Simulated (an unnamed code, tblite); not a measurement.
Removing an electron: [TcO(CH3)4]- (C4H12OTc⁻). Charge -1, multiplicity 1. Geometry: PBE-D4/def2-SVPD. The unnamed code, gas phase; energy differences of separate SCF runs; the oxidised species was run as a doublet alone.

```xyz
18

Tc   -0.004    0.746    0.197
O    -0.014    2.370    0.626
C    -1.962   -0.086    0.005
H    -2.581    0.210    0.882
H    -1.889   -1.196    0.036
H    -2.498    0.188   -0.932
C     0.028   -0.569    1.880
H     0.347   -1.581    1.543
H    -0.948   -0.684    2.404
H     0.797   -0.226    2.607
C     1.963   -0.050   -0.041
H     2.499   -0.270    0.910
H     2.575    0.647   -0.655
H     1.903   -1.001   -0.617
C    -0.027    0.433   -1.916
H     0.949    0.601   -2.425
H    -0.801    1.084   -2.380
H    -0.336   -0.616   -2.124
```

In the def2 sets Tc takes a core potential; there is no spin–orbit coupling. The xTB rows come from tblite.

```json
{"level": "GFN1-xTB", "−HOMO (eV)": "5.49", "vertical IE (eV)": "8.67", "−LUMO (eV)": "2.82", "HOMO–LUMO gap (eV)": "2.67", "remarks": "–"}
{"level": "GFN2-xTB", "−HOMO (eV)": "3.87", "vertical IE (eV)": "7.11", "−LUMO (eV)": "1.47", "HOMO–LUMO gap (eV)": "2.40", "remarks": "–"}
{"level": "PBE-D4/def2-TZVPD", "−HOMO (eV)": "-0.87", "vertical IE (eV)": "1.92", "−LUMO (eV)": "-2.94", "HOMO–LUMO gap (eV)": "2.07", "remarks": "HOMO above zero (-1 singlet)"}
{"level": "r2SCAN-D4/def2-TZVPD", "−HOMO (eV)": "-0.69", "vertical IE (eV)": "1.78", "−LUMO (eV)": "-3.26", "HOMO–LUMO gap (eV)": "2.56", "remarks": "HOMO above zero (-1 singlet)"}
{"level": "PBE0-D4/def2-TZVPD", "−HOMO (eV)": "0.68", "vertical IE (eV)": "2.04", "−LUMO (eV)": "-3.55", "HOMO–LUMO gap (eV)": "4.23", "remarks": "–"}
```

  A HOMO above zero means that the electron is unbound at that level or that self-interaction error raises the level; the energy of removing that electron tells which. Raw xTB energy differences between charge states are shifted by several eV; the methods need an empirical correction for them.

Wall-clock times with 18 atoms in the input: PBE-D4/def2-TZVPD single point in the unnamed code (2 runs), 4.3 to 6.5 s each on 4 threads; r2SCAN-D4/def2-TZVPD single point in the unnamed code (2 runs), 7.5 to 11 s each on 4 threads; PBE0-D4/def2-TZVPD single point in the unnamed code (2 runs), 10 to 14 s each on 4 threads. They ran on Intel Xeon Platinum 8488C. Each time covers all that its run computed. The hosts were shared with other jobs. The unnamed code was a development build.
